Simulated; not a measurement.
Reaction (ligand exchange at a B–O bond): `BOC[SiH](F)F` + `NCS` → `BNCS` + `OC[SiH](F)F`

Calculated with an electronic-structure code (gas phase, PBE0-D4/def2-TZVP geometries, no zero-point term in ΔE). CCSD(T)/CBS is the MP2 limit (def2-TZVPP, def2-QZVPP) plus CCSD(T) − MP2 in def2-TZVPP, frozen cores. DFT in def2-TZVPP. Each species was taken in one conformer, which may not be the lowest.

`BOC[SiH](F)F`:

Z-matrix (Å, degrees):
```
C
O 1 1.423
Si 1 1.870 2 109.1
H 1 1.095 2 108.6 3 120.1
H 1 1.097 2 111.0 3 -121.8
B 2 1.343 1 122.3 3 116.1
F 3 1.588 1 108.0 2 -176.2
F 3 1.585 1 110.1 2 66.7
H 3 1.475 1 113.5 2 -54.9
H 6 1.195 2 116.6 1 -178.9
H 6 1.203 2 120.0 1 1.1
```

`NCS`:

Cartesian coordinates in Å:
```
N 0.436 0.989 0.357
C -0.463 -0.124 0.161
S -0.576 -0.635 -1.572
H 0.417 1.293 1.324
H 1.388 0.729 0.132
H -1.474 0.193 0.423
H -0.240 -1.022 0.751
H 0.511 -1.423 -1.575
```

`BNCS`:

Cartesian coordinates in Å:
```
B -0.077 1.668 -0.430
N 0.149 0.518 0.311
C -0.421 -0.774 0.063
S 0.759 -2.050 -0.481
H -0.827 1.612 -1.362
H 0.476 2.678 -0.110
H 0.794 0.539 1.086
H -1.140 -0.683 -0.752
H -0.949 -1.157 0.938
H 1.237 -2.353 0.736
```

`OC[SiH](F)F`:

Cartesian coordinates in Å:
```
O -0.570 -1.053 -1.277
C 0.218 -0.858 -0.113
Si -0.026 0.835 0.635
F -1.487 0.994 1.233
F 0.098 1.881 -0.562
H -0.381 -0.346 -1.900
H 1.288 -1.031 -0.307
H -0.086 -1.625 0.606
H 0.945 1.204 1.686
```

```csv
level,ΔE (kJ/mol)
r2SCAN-D4,-11.7
PBE0-D4,-13.4
B2PLYP,-7.9
PBE0,-13.1
CCSD/def2-TZVPP,-6.7
MP2/def2-QZVPP,-8.8
SCS-MP2/def2-QZVPP,-6.3
MP2/CBS(def2),-9.1
```

(1) What does CCSD(T)/CBS give? (Best estimate.)

Largest T1 diagnostic among the species: 0.013.

Results:

(1) Computed: -7.9 kJ/mol. The listed levels differ from it by -3.8, -5.5, 0.0, -5.2, 1.2, -0.9, 1.6, -1.2 kJ/mol.

In def2-TZVPP, CCSD(T) changes the Hartree–Fock value by −10.3 kJ/mol (the triples alone add −1.4 kJ/mol) and MP2 changes it by −11.5 kJ/mol.

CCSD(T)/CBS has its own doubt, a few kJ/mol and more with outer-core shells, so smaller differences from it don't rank the levels.

Wall-clock times of runs on species here (8 to 11 atoms): PBE0-D4/def2-TZVPP single point (4 runs), 1.6 to 4.1 s each on 2 to 4 threads; r2SCAN-D4/def2-TZVPP single point (4 runs), 2.9 to 5.5 s each on 2 to 4 threads; MP2/def2-QZVPP single point (4 runs), 11 to 27 s each on 2 to 4 threads; PBE0-D4/def2-TZVP relaxation (4 runs), 16 to 46 s each on 2 to 4 threads; CCSD(T)/def2-TZVPP single point (4 runs), 24 s to 2.3 min each on 2 to 4 threads; PBE0-D4/def2-TZVP vibrational analysis (2 runs), 53 s to 2.9 min each on 2 threads. They ran on various Arm Neoverse and Intel Xeon processors. The hosts were shared, so the times are rough. The program was a development build.
